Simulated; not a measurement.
Reactions of `N[SiH2][SiH2][SiH3]`.

Gas-phase electronic energies from the program, PBE0-D4/def2-TZVP geometries. CCSD(T)/CBS adds triple-zeta CCSD(T) − MP2 to the extrapolated MP2 energy (def2 sets, frozen cores). This one scheme is used for every species, atoms too. Open shells (•) are unrestricted, without spin–orbit coupling. Spin–orbit coupling would lower the free atoms: a little for Si. Bonds to Ge, Se are less sure, by a few kJ/mol each and by 10 to 20 or more in all where they break to atoms, as the def2 sets lack core-valence functions. Scalar relativity is left out up to krypton. Each species was taken in one conformer, which may not be the lowest.

Order these by ΔE at CCSD(T)/CBS, lowest first. (Best estimate.)
A. `N[SiH2][SiH2][SiH3]` + `CS[SiH3]` → `CS[SiH2][SiH2]N` + `[SiH3][SiH3]`
B. `N[SiH2][SiH2][SiH3]` → 9 H• + N• + 3 Si•
C. `N[SiH2][SiH2][SiH3]` + `CC(N)N` → `CC(N)N[SiH3]` + `N[SiH2][SiH3]`
D. `N[SiH2][SiH2][SiH3]` → `N[SiH2][SiH3]` + `[SiH2]`
E. `N[SiH2][SiH2][SiH3]` + GeH₄ → `[SiH3][SiH2][GeH3]` + `N[SiH3]`
F. `N[SiH2][SiH2][SiH3]` + H₂ → `[SiH3][SiH2][SiH3]` + NH₃
G. `N[SiH2][SiH2][SiH3]` + `[NH2][GeH3]` → `[SiH3][SiH2][NH][GeH3]` + `N[SiH3]`
H. `N[SiH2][SiH2][SiH3]` + H₂Se → `N[SiH2][SiH2][SeH]` + SiH₄

H (-61.0 kJ/mol), G (-48.2 kJ/mol), C (-36.0 kJ/mol), E (-20.7 kJ/mol), A (+0.5 kJ/mol), F (+16.4 kJ/mol), D (+244.4 kJ/mol), B (+3942.3 kJ/mol).

Largest T1 diagnostic: 0.014, for `[SiH2]`.

Wall times of runs on species here (2 to 15 atoms): PBE0-D4/def2-TZVP relaxation (19 runs), 0.15 to 92 s each on 2 to 4 threads, plus one NVIDIA H100 GPU for one of the runs; PBE0-D4/def2-TZVP vibrational analysis (14 runs), 0.15 s to 3.5 min each on 2 to 4 threads. They ran on various AMD EPYC, Arm Neoverse and Intel Xeon processors (where recorded). Some hosts and some GPUs were shared, so the times are rough. The program was a development build.
